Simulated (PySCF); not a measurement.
## A survey of 31P NMR shifts

Theory: geometry: GFN2-xTB, PBE0/pcSseg-1 with gauge-including orbitals, in PySCF 2.14.0 with density-fitted response routines (one computed conformer, no solvent model, equivalent nuclei averaged, relativity neglected).

Shieldings were converted by a linear fit to measured shifts: 31P (scatter 18.1 ppm rms vs H3PO4, solution or neat liquid). Occasional misses reach two or three times the rms, and more in compound classes unlike the fitted ones.

Q: Give the 31P shifts of `C#Cc1pcc(C)c(C)p1`.

A: 
```json
{"compound": "[CH:1]#[C:2][c:3]1[p:4][cH:5][c:6]([CH3:7])[c:8]([CH3:9])[p:10]1", "environment": "P10: phosphorus bonded to 2 C, in a 6-membered ring", "δ (ppm)": "253.8"}
{"compound": "[CH:1]#[C:2][c:3]1[p:4][cH:5][c:6]([CH3:7])[c:8]([CH3:9])[p:10]1", "environment": "P4: phosphorus bonded to 2 C, in a 6-membered ring", "δ (ppm)": "245.3"}
```

Q: Order these by 31P shift, lowest first.
A. Clc1cpcpc1
B. CN(C)[C@@H]([SiH3])[Si@H](N)P
C. C=Cn1cpc(C)n1
D. Cc1ccpc(C)c1[SiH3]

A: B (-229.2 ppm, phosphorus bonded to Si, 2 H), C (101.9 ppm, phosphorus bonded to 2 C, in a 5-membered ring), D (181.8 ppm, phosphorus bonded to 2 C, in a 6-membered ring), A (240.4 ppm, phosphorus bonded to 2 C, in a 6-membered ring).

Time and hardware: 5 timed runs behind this (PBE0/pcSseg-1 NMR shielding; inputs of 10 to 23 atoms) took 27 s to 1.8 min of wall time each (median 46 s), on one thread of various Arm Neoverse and Intel Xeon processors (where recorded). Some hosts were shared with other jobs, which can slow a run.
